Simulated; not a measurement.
Consider the formal exchange of groups at the Al–C bond: `O/C(S)=[CH]/[AlH2]` + `CC[SiH2]F` → `C[CH]([AlH2])[SiH2]F` + `C=C(O)S`.

Calculated with an electronic-structure code (gas phase, PBE0-D4/def2-TZVP geometries, no zero-point term in ΔE). CCSD(T)/CBS is the MP2 limit (def2-TZVPP, def2-QZVPP) plus CCSD(T) − MP2 in def2-TZVPP, frozen cores. This one scheme is used for every species. DFT in def2-TZVPP. One conformer a species, not always the lowest. Close contacts that the SMILES don't draw, and that count in the energies: F···Al 2.07 Å in `C[CH]([AlH2])[SiH2]F`.

| level | ΔE (kcal/mol) |
| --- | --- |
| PBE-D4 | 2.3 |
| r2SCAN | 3.1 |
| HF/def2-TZVPP | 7.3 |
| MP2/CBS(def2) | 2.7 |

Problem. What does CCSD(T)/CBS give? (An estimate is asked.)

Solution. Computed: +2.0 kcal/mol. The listed levels differ from it by 0.3, 1.1, 5.3, 0.7 kcal/mol.

Largest T1 diagnostic among the species: 0.013.

The D4 term adds −0.7 kcal/mol with B3LYP and −0.4 kcal/mol with PBE0; it sums over pairs of atoms, weighted by their polarisabilities, and B3LYP, whose exchange is more repulsive, gets the larger term. In def2-TZVPP, CCSD(T) changes the Hartree–Fock value by −4.7 kcal/mol (the triples alone add −0.5 kcal/mol) and MP2 changes it by −4.0 kcal/mol.

B3LYP here is the variant with VWN-RPA as its local correlation; programs differ in this.

CCSD(T)/CBS has its own doubt, a few kJ/mol and more with outer-core shells, so smaller differences from it don't rank the levels.

Wall-clock times of runs on species here (8 to 13 atoms): PBE-D4/def2-TZVPP single point (4 runs), 2.1 to 2.8 s each on 2 to 4 threads; PBE0-D4/def2-TZVP vibrational analysis (3 runs), 1.7 to 2.7 min each on 2 to 4 threads, plus one NVIDIA H100 GPU for one of the runs. They ran on AMD EPYC 7R13 or Arm Neoverse V1 (where recorded). Some hosts and some GPUs were shared, and the program was a development build.
